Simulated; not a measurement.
Results of a calculation; reference values are marked as such.
The indium ion In11+, 38 electrons, occupied as [Kr] 4d2 (the NIST ground configuration). Level of theory: scalar-relativistic Kohn-Sham, MS2 meta-GGA, spin-polarised, spherical densities, finite nucleus; open shells are filled with parallel spins first (spin-orbit coupling, left out, can overturn this in heavy ions); meta-GGA in the generalised Kohn-Sham scheme; Fermi nuclear charge, rms radius 4.6156 fm (a radial shooting solver on a logarithmic mesh with Libxc functionals).

X-ray form factor f0, the Fourier transform of the density (f0(0) = 38):

sin(theta)/lambda (1/angstrom)  f0 (electrons)
0.05                                    37.805
0.1                                     37.231
0.15                                    36.315
0.2                                     35.112
0.25                                    33.690
0.3                                     32.121
0.4                                     28.825
0.5                                     25.684
0.6                                     22.955
0.8                                     18.853
1                                       15.936
1.25                                    12.952
1.5                                     10.418
2                                        7.072

Cost: the run behind this took 0.12 s of wall time on one thread (processor not recorded).
